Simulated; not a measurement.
All-electron atom: neutral moscovium in [Rn] 5f14 6d10 7s2 7p1 6f2 (a chosen configuration; the ground configuration is not known).

Calculated with a radial shooting solver on a logarithmic mesh with Libxc functionals: scalar-relativistic Kohn-Sham, PW91, spin-unpolarised, spherical densities, point nucleus.

Energy parts (eV):
total: -1378536.29
kinetic: 1925042.39
electron-nucleus: -3766209.98
Hartree: 482355.25
exchange-correlation: -19723.95

Orbitals (lengths in bohr, moments of r in powers of bohr; <r^-3> diverges for s and p1/2):
orbital  occ.  eigenvalue (eV)      <r^4>   <r^-3>
1s          2        -209222.9  5.027e-08        -
2s          2        -43236.93  5.998e-06        -
2p          6        -31419.61  8.054e-06   133000
3s          2        -11665.30  0.0002169        -
3p          6        -8534.671  0.0003487    35440
3d         10        -6819.133  0.0002847     2962
4s          2        -3389.856   0.004046        -
4p          6        -2382.273   0.007022    10410
4d         10        -1730.536   0.008570    823.7
4f         14        -1139.376   0.007651    193.3
5s          2        -915.9040    0.05729        -
5p          6        -579.3965     0.1106     3038
5d         10        -339.4777     0.1860    214.4
5f         14        -121.7432     0.4019    38.15
6s          2        -189.4421     0.9219        -
6p          6         -95.7461      2.401    653.6
6d         10         -31.5196      9.222    30.07
6f          2          -0.5874      23280  0.02292
7s          2         -28.2591      27.89        -
7p          1         -11.6677      126.1    74.74
7d          0          -2.7312       2068    1.450

The highest occupied level is 6f at -0.587 eV. The configuration is held as typed, so some empty levels lie below it. Summed over all electrons, <r^2> = 303.1 bohr^2, which gives a Langevin (diamagnetic) susceptibility term of -240 x 10^-6 cm^3/mol. The density falls to 0.001 e/bohr^3 at r = 4.22 bohr.

Run time: the run behind this took 0.3 s (wall time) on one thread (processor not recorded).
